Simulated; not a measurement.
Calculated with an electronic-structure code (gas phase, PBE0-D4/def2-TZVP geometries, no zero-point term in ΔE). CBS: MP2 limit from def2 TZ/QZ plus the TZ coupled-cluster correction, frozen cores. This one scheme is used for every species, atoms too. Functionals use def2-TZVPP. B3LYP here is the variant with VWN-RPA as its local correlation; programs differ in this. Open shells (•) are unrestricted, without spin–orbit coupling. Spin–orbit coupling would lower the free atoms: a little for C, F, O. Scalar relativity is left out up to krypton. One conformer a species, not always the lowest.

Reaction (atomization): `FC[O][ZnH]` → C• + F• + 3 H• + O• + Zn (atom)

(1) What is ΔE at CCSD(T)/CBS? (Estimate.)

(2) What do these levels give: PBE-D4, B3LYP-D4, ωB97M-V, B2PLYP, B3LYP, HF/def2-TZVPP, MP2/def2-TZVPP, SCS-MP2/def2-TZVPP, CCSD/def2-TZVPP, CCSD(T)/def2-TZVPP, SCS-MP2/def2-QZVPP, CCSD/CBS(def2)? (Estimate.)

Largest T1 diagnostic among the species: 0.017.

## Answers

(1) Computed: +2250.4 kJ/mol.

(2) The calculation gave: PBE-D4 2307.2, B3LYP-D4 2225.0, ωB97M-V 2255.7, B2PLYP 2218.4, B3LYP 2208.7, HF/def2-TZVPP 1542.9, MP2/def2-TZVPP 2261.5, SCS-MP2/def2-TZVPP 2226.9, CCSD/def2-TZVPP 2147.9, CCSD(T)/def2-TZVPP 2189.0, SCS-MP2/def2-QZVPP 2268.6, CCSD/CBS(def2) 2209.4 kJ/mol.

In def2-TZVPP, CCSD(T) changes the Hartree–Fock value by +646.0 kJ/mol (the triples alone add +41.0 kJ/mol) and MP2 by +718.5 kJ/mol; breaking electron pairs costs correlation energy, which Hartree–Fock lacks. The D4 term adds +16.4 kJ/mol with B3LYP and +8.4 kJ/mol with PBE0; it sums over pairs of atoms, weighted by their polarisabilities, and B3LYP, whose exchange is more repulsive, gets the larger term.

For atomizations the MP2-based limit and the directly extrapolated one differ by several kJ/mol either way, and by 10 to 25 for some Ge, Se and Sn compounds, so smaller differences from it don't rank the levels.

Wall-clock times of runs on species here (7 atoms): PBE-D4/def2-TZVPP single point, 2 s; PBE0-D4/def2-TZVPP single point, 2.3 s; B3LYP-D4/def2-TZVPP single point, 3.3 s; wB97M-V/def2-TZVPP single point, 8 s; PBE0-D4/def2-TZVP relaxation, 27 s. They ran on 4 threads of Arm Neoverse V1. The hosts were shared, and the program was a development build.
